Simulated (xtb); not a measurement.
xtb input:

```bash
xtb mol.xyz --gfn 1 --sp --chrg -1 --uhf 0
```
mol.xyz:
```
4

C     -0.74598462     0.07954784     0.23255547
F      0.73298763    -0.10811036    -0.07052530
H     -0.92133566     1.08748682    -0.22113066
H     -1.19964527    -0.59178060    -0.53947446
```

### Question
Predict the final energy.

### Answer
-8.44175 Eh (GFN1-xTB).
